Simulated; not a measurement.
Co3+, configuration [Ar] 3d6.

All-electron calculation, scalar-relativistic Kohn-Sham, Wu-Cohen GGA, spin-polarised, spherical densities, point nucleus; open shells are filled with parallel spins first. Program: a radial shooting solver on a logarithmic mesh with Libxc functionals.

Energy parts (eV):
total: -37840.794
kinetic: 38331.742
electron-nucleus: -89754.133
Hartree: 15161.528
exchange-correlation: -1579.932

Orbitals (lengths in bohr, moments of r in powers of bohr; <r^-3> diverges for s and p1/2; r(max) is where P^2 peaks):
orbital  occ.  eigenvalue (eV)      <r>  <r^-3>   r(max)
1s up       1        -7629.481  0.05621       -  0.03679
1s down     1        -7629.485  0.05621       -  0.03679
2s up       1        -938.3740   0.2558       -   0.2133
2s down     1        -936.0541   0.2554       -   0.2131
2p up       3        -809.4991   0.2252   548.5   0.1720
2p down     3        -807.7287   0.2248   550.3   0.1719
3s up       1        -142.3908   0.7678       -   0.6670
3s down     1        -137.5595   0.7706       -   0.6679
3p up       3        -105.5099   0.8038   71.24   0.6753
3p down     3        -100.7794   0.8085   70.19   0.6767
3d up       5         -46.9350   0.9289   6.811   0.6516
3d down     1         -42.4364   0.9560   6.577   0.6582
4s up       0         -32.8302    2.167       -    1.922
4s down     0         -31.1227    2.226       -    1.981
4p up       0         -25.0981    2.490   7.979    2.209
4p down     0         -23.7576    2.567   7.231    2.273

The highest occupied level is 3d down at -42.436 eV. Summed over all electrons, <r^2> = 13.08 bohr^2, which gives a Langevin (diamagnetic) susceptibility term of -10.4 x 10^-6 cm^3/mol.

Timing: the calculation behind this took 0.14 s of wall time on one thread of Arm Neoverse V2. The host was shared with other jobs.
